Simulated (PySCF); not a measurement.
A survey of $^{29}$Si NMR shifts

PySCF 2.14.0 with density-fitted response routines calculation with structure optimised with GFN2-xTB and shielding tensors at PBE0/pcSseg-1 (GIAO); single conformer, relativity neglected, in vacuum, fast rotation and ring inversion assumed for equivalent nuclei.

Shieldings were converted by a linear fit to measured shifts: $^{29}$Si: δ = 279.94 − 0.822σ (rms 8.9 ppm, 72 shifts, 25.8 ppm with the 6 outliers that the fit left out vs TMS, solution or neat liquid). Occasional misses reach two or three times the rms, and more in compound classes unlike the fitted ones.

**Question.** Give the $^{29}$Si shifts of `N#CCC[C@@H]1C[SiH2]C=C1[SiH3]`, `[SiH3]CC[SiH2]c1ccccn1`, `CC#CCCC[SiH2][SiH2]C#N`, `CO[P@](=O)(O[SiH3])OC(C)C`, `CCOP(=O)(O[SiH3])OCC`.

**Answer.** 
```
                                                               compound                                            environment  δ (ppm)
[N:1]#[C:2][CH2:3][CH2:4][C@@H:5]1[CH2:6][SiH2:7][CH:8]=[C:9]1[SiH3:10]  Si7: silicon bonded to 2 C, 2 H, in a 5-membered ring    -30.4
[N:1]#[C:2][CH2:3][CH2:4][C@@H:5]1[CH2:6][SiH2:7][CH:8]=[C:9]1[SiH3:10]                         Si10: silicon bonded to C, 3 H    -69.5
    [SiH3:1][CH2:2][CH2:3][SiH2:4][c:5]1[cH:6][cH:7][cH:8][cH:9][n:10]1                        Si4: silicon bonded to 2 C, 2 H    -41.0
    [SiH3:1][CH2:2][CH2:3][SiH2:4][c:5]1[cH:6][cH:7][cH:8][cH:9][n:10]1                          Si1: silicon bonded to C, 3 H    -61.9
    [CH3:1][C:2]#[C:3][CH2:4][CH2:5][CH2:6][SiH2:7][SiH2:8][C:9]#[N:10]                      Si7: silicon bonded to C, Si, 2 H    -68.3
    [CH3:1][C:2]#[C:3][CH2:4][CH2:5][CH2:6][SiH2:7][SiH2:8][C:9]#[N:10]                      Si8: silicon bonded to C, Si, 2 H    -92.7
                                              CO[P@](=O)(O[SiH3])OC(C)C                               silicon bonded to O, 3 H    -36.7
                                                   CCOP(=O)(O[SiH3])OCC                               silicon bonded to O, 3 H    -41.3
```

**Question.** Order these by $^{29}$Si shift, lowest first.
A. CP1(=O)CC[SiH2]CC1
B. CO[SiH2]OC
C. CC1=C[P@H](=S)C=C1[SiH3]
D. C=N[SiH2]F

**Answer.** C (-70.5 ppm, silicon bonded to C, 3 H), A (-43.8 ppm, silicon bonded to 2 C, 2 H, in a 6-membered ring), B (-35.3 ppm, silicon bonded to 2 O, 2 H), D (-24.8 ppm, silicon bonded to F, N, 2 H).

Cost: 9 timed runs behind this (PBE0/pcSseg-1 NMR shielding; inputs of 8 to 23 atoms) took 5.6 s to 2.5 min of wall time each (median 1.9 min), on one thread of various AMD EPYC, Arm Neoverse and Intel Xeon processors (where recorded). Some hosts were shared with other jobs.
